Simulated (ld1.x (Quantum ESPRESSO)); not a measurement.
Which change was made? (Np, TM)

Np, norm-conserving Troullier–Martins (Kleinman–Bylander form), made with ld1.x (Quantum ESPRESSO) 7.5 (PBEsol, scalar-relativistic). Core [Xe] 4f14 5d10, reference 5f4 6s2 6p6 6d1 7s2 7p0. Waves: 6p (bound): rc 2.60 bohr; 6d (bound): rc 3.10 bohr; 5f (bound): rc 1.85 bohr; 6s (bound): rc 1.45 bohr. Local part: the s channel. Core correction: none.

Occupied shells without a wave of their own: 7s. They enter only through the test configuration that unscreens the potential.

Cutoffs, loose and tight: the cutoffs (Ry, on a coarse ladder) from which the occupation-weighted sum of valence levels, in a spherical-Bessel basis at the reference potential, stays within 10 and 1 mRy of its value at 400 Ry. They do not see the model core or the augmentation charge, which bear on the density cutoff. Test errors are all-electron minus pseudo excitation energies from the reference, over the configurations 5f4 6s2 6p6 6d1 7s1 7p0; 5f4 6s2 6p6 6d1 7s0 7p0; 5f4 6s2 6p6 6d0 7s0 7p0; 5f4 6s2 6p6 6d1.5 7s1.5 7p0; 5f4 6s2 6p6 6d0 7s2 7p0; 5f3 6s2 6p6 6d1 7s2 7p0; 5f4 6s2 6p6 6d1 7s0 7p2; variants that change the core or the reference have their own tests.

The base gives: outcome: generated; cutoff, loose: 90 Ry; cutoff, tight: 110 Ry; bound ghosts: none; largest test error (meV): -315.

On the changes marked as counting shells twice: ld1.x takes every shell without a wave as core, so the model core holds the marked electrons as well and exchange and correlation see them twice. This cancels in the reference configuration, but the file is broken for other ones, and its errors say nothing about a proper core correction.

**Question.** After one change the result is: outcome: generated; cutoff, loose: 80 Ry; cutoff, tight: 100 Ry; bound ghosts: none; largest test error (meV): -460. Which change was it?
A. all radii scaled by about 1.12 (s 1.62, p 2.92, d 3.48, f 2.08 bohr)
B. local potential all-electron potential smoothed inside 2.80 bohr (lloc = -1)
C. core correction a·sin(br)/r model core inside 1.72 bohr (7s counted twice)

**Answer.** A. The others give: local potential all-electron potential smoothed inside 2.80 bohr (lloc = -1) → outcome: failed: run_pseudo: Errors in PS-KS equation | core correction a·sin(br)/r model core inside 1.72 bohr (7s counted twice) → outcome: generated; cutoff, loose: 90 Ry; cutoff, tight: 110 Ry; bound ghosts: none; largest test error (meV): -1308.

Run times: 4 timed runs behind this (1 unconverged or failed) lasted 0.65 to 4 s of wall time each, on one thread (processor not recorded).
